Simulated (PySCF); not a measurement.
Geometry (Å), atoms numbered from 1 in this order:
```xyz
14

Zn    1.4256    0.5790   -0.1372
H     2.3747    0.8699   -1.3335
S     0.9187   -1.3245    1.1846
C     1.1583   -2.8019    0.1479
Zn   -1.2587   -0.4842    0.7558
H    -2.6260   -1.0924    0.3333
S    -0.3561    1.6977    0.9433
C    -1.1948    2.7866   -0.2500
H     0.8171   -2.6438   -0.8831
H     0.5969   -3.6366    0.5885
H     2.2265   -3.0552    0.1395
H    -0.5822    3.6862   -0.3955
H    -1.3522    2.2950   -1.2183
H    -2.1670    3.0804    0.1679
```

Geometry: PBE0-D3(BJ)/def2-SVP; GIAO absolute shieldings from PySCF 2.14.0 with density-fitted response routines, gas phase, non-relativistic, averaged over equivalent atoms.

At PBE0/pcSseg-1 (pcSseg-2 on Zn) (268 basis functions, 53 s wall time on 1 thread of an Arm Neoverse V2, shared host):
| atoms | σ (ppm) |
| --- | --- |
| Zn1/Zn5 | 1531.1 |
| H2/H6 | 26.47 |
| H9/H10/H11/H12/H13/H14 | 29.05 |
| S3/S7 | 648.0 |
| C4/C8 | 170.8 |

What do these become at B3LYP/pcSseg-1 (pcSseg-2 on Zn)?

Answers


| atoms | σ at B3LYP/pcSseg-1 (pcSseg-2 on Zn) | change |
| --- | --- | --- |
| Zn1/Zn5 | 1507.2 | -23.9 |
| H2/H6 | 26.51 | +0.04 |
| H9/H10/H11/H12/H13/H14 | 29.16 | +0.11 |
| S3/S7 | 613.0 | -35.0 |
| C4/C8 | 165.0 | -5.8 |

The largest change is at S3/S7 (sulfur bonded to C, 2 Zn). Cost: 268 basis functions, 52 s wall time on 1 thread of an Arm Neoverse V2, shared host.
